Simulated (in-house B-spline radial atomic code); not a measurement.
The outermost shell (largest non-relativistic mean radius) with and without relativity; Dirac values are averaged over j. Computed with an all-electron radial atomic-structure program (B-spline basis): non-relativistic Hartree-Fock and Dirac-Hartree-Fock, averages of the configuration (point nuclei without relativity, finite nuclei with it).

```tsv
ion	configuration	outermost shell	radius non-relativistic (bohr)	radius Dirac (bohr)	radius change (%)	level non-relativistic (eV)	level Dirac (eV)	spin-orbit splitting (eV)
Cs+	[Kr] 4d10 5s2 5p6	5p	2.1016	2.0779	-1.1251	-23.368	-23.48	1.8384
Ba+	[Xe] 6s1	6s	4.6929	4.539	-3.2785	-9.082	-9.3925	-
La+	[Xe] 5d2	5d	2.8319	2.9205	3.129	-10.618	-10.194	0.12701
Ce+	[Xe] 4f1 5d2	5d	2.7888	2.8734	3.0326	-10.688	-10.27	0.13596
Pr+	[Xe] 4f3 6s1	6s	4.5007	4.3134	-4.1616	-9.466	-9.8834	-
Nd+	[Xe] 4f4 6s1	6s	4.4474	4.2524	-4.3836	-9.578	-10.023	-
Pm+	[Xe] 4f5 6s1	6s	4.3973	4.1949	-4.603	-9.685	-10.159	-
Sm+	[Xe] 4f6 6s1	6s	4.35	4.1401	-4.8234	-9.788	-10.292	-
Eu+	[Xe] 4f7 6s1	6s	4.3049	4.0876	-5.047	-9.889	-10.422	-
Gd+	[Xe] 4f7 5d1 6s1	6s	4.0893	3.8588	-5.6362	-10.500	-11.19	-
Tb+	[Xe] 4f9 6s1	6s	4.2204	3.9879	-5.5081	-10.083	-10.68	-
Dy+	[Xe] 4f10 6s1	6s	4.1806	3.9403	-5.7462	-10.177	-10.807	-
Ho+	[Xe] 4f11 6s1	6s	4.1422	3.8941	-5.9911	-10.269	-10.934	-
Er+	[Xe] 4f12 6s1	6s	4.1052	3.8489	-6.242	-10.360	-11.061	-
Tm+	[Xe] 4f13 6s1	6s	4.0693	3.8048	-6.5001	-10.449	-11.188	-
Yb+	[Xe] 4f14 6s1	6s	4.0346	3.7617	-6.765	-10.538	-11.315	-
Lu+	[Xe] 4f14 6s2	6s	3.6551	3.4235	-6.3369	-11.939	-12.772	-
Hf+	[Xe] 4f14 5d1 6s2	6s	3.5096	3.263	-7.027	-12.526	-13.573	-
Ta+	[Xe] 4f14 5d3 6s1	6s	3.5421	3.229	-8.8381	-12.259	-13.698	-
W+	[Xe] 4f14 5d4 6s1	6s	3.434	3.1101	-9.4314	-12.678	-14.31	-
Re+	[Xe] 4f14 5d5 6s1	6s	3.3402	3.0057	-10.015	-13.056	-14.88	-
Os+	[Xe] 4f14 5d6 6s1	6s	3.2576	2.9125	-10.594	-13.402	-15.419	-
Ir+	[Xe] 4f14 5d7 6s1	6s	3.1837	2.828	-11.174	-13.721	-15.934	-
Pt+	[Xe] 4f14 5d9	5d	1.5914	1.6224	1.9511	-20.405	-19.522	1.5028
Au+	[Xe] 4f14 5d10	5d	1.5251	1.553	1.8276	-21.788	-20.849	1.7613
Hg+	[Xe] 4f14 5d10 6s1	6s	3.0007	2.6127	-12.931	-14.558	-17.384	-
Tl+	[Xe] 4f14 5d10 6s2	6s	2.8097	2.472	-12.02	-15.942	-18.763	-
Pb+	[Xe] 4f14 5d10 6s2 6p1	6p	3.1439	3.0383	-3.3584	-13.209	-13.402	1.758
Bi+	[Xe] 4f14 5d10 6s2 6p2	6p	2.9073	2.8111	-3.3081	-14.879	-15.128	2.3384
Po+	[Xe] 4f14 5d10 6s2 6p3	6p	2.7169	2.6278	-3.2804	-16.544	-16.853	2.9778
At+	[Xe] 4f14 5d10 6s2 6p4	6p	2.5585	2.4749	-3.2704	-18.215	-18.592	3.6792
Rn+	[Xe] 4f14 5d10 6s2 6p5	6p	2.4235	2.3442	-3.2744	-19.903	-20.354	4.4458
```

Time and hardware: 64 timed runs behind this took 0.08 to 3 s of wall time each (median 0.84 s), on one thread (processor not recorded).
